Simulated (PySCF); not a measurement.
Start geometry of `C[Si@H]1C[Si@H](CCl)C1` from GFN2-xTB (Å):
```
atom  x, y, z in Å
C1     2.9139   -0.1016   -0.0677
Si2    1.1736    0.5557   -0.5747
C3     0.0394   -0.7841   -1.3908
Si4   -1.1720   -0.6619    0.0442
C5    -2.8752    0.0751   -0.5256
Cl6   -2.5703    1.5898   -1.4224
C7    -0.0597    0.6190    0.8936
H8     2.8344   -0.9925    0.4912
H9     3.4125    0.6561    0.5619
H10    3.5070   -0.2740   -0.9330
H11    1.2735    1.8027   -1.3321
H12    0.5313   -1.7562   -1.4823
H13   -0.3606   -0.5027   -2.3681
H14   -1.5384   -1.8894    0.7965
H15   -3.5212    0.3339    0.3194
H16   -3.4228   -0.5631   -1.1738
H17    0.3412    0.3075    1.8440
H18   -0.5342    1.5976    1.0690
```

What comes out of this run: PySCF 2.14.0, PBE0-D3(BJ)/def2-SVP geometry optimisation, gas phase?

```
atom  x, y, z in Å
C1     2.8382   -0.1350   -0.0509
Si2    1.1349    0.4922   -0.5273
C3     0.0477   -0.8156   -1.3982
Si4   -1.1937   -0.6170    0.0211
C5    -2.8056    0.1936   -0.5604
Cl6   -2.4116    1.6977   -1.4594
C7    -0.0809    0.6113    0.9417
H8     2.7613   -1.0740    0.5190
H9     3.3682    0.6010    0.5739
H10    3.4504   -0.3283   -0.9457
H11    1.2448    1.7680   -1.2997
H12    0.5136   -1.8104   -1.4764
H13   -0.3397   -0.5276   -2.3872
H14   -1.5471   -1.8699    0.7651
H15   -3.4571    0.4703    0.2818
H16   -3.3783   -0.4581   -1.2363
H17    0.3255    0.2555    1.9011
H18   -0.5347    1.6023    1.0951
```

The energy falls by 22.0 kJ/mol over 5 energy and gradient evaluations, the largest force component goes from 0.0418 to 2.9e-04 Eh/bohr, and the atoms move by 0.065 Å rms after alignment. The bond that changes most is C1–Si2 (Si-methyl carbon to SiH silicon), which shortens by 0.052 Å. Bonds longer at the end by more than 0.005 Å: 11 of 18; shorter: 4. Among the angles that change most is C5–Si4–H14, from 104.2° to 108.0°. Rotational constants go from 2774, 826.1, 754.9 to 2724, 862.8, 787.3 MHz. The orientation of the end geometry is arbitrary; only internal coordinates are fixed.

The run used 165 basis functions and 32 SCF cycles in all. Time: 54 s of wall time; peak memory 0.69 GiB. Hardware: an Arm Neoverse V2 with one thread (shared host).

PBE0-D3(BJ)/def2-SVP frequencies: not computed here. The numbers are those of one conformer.
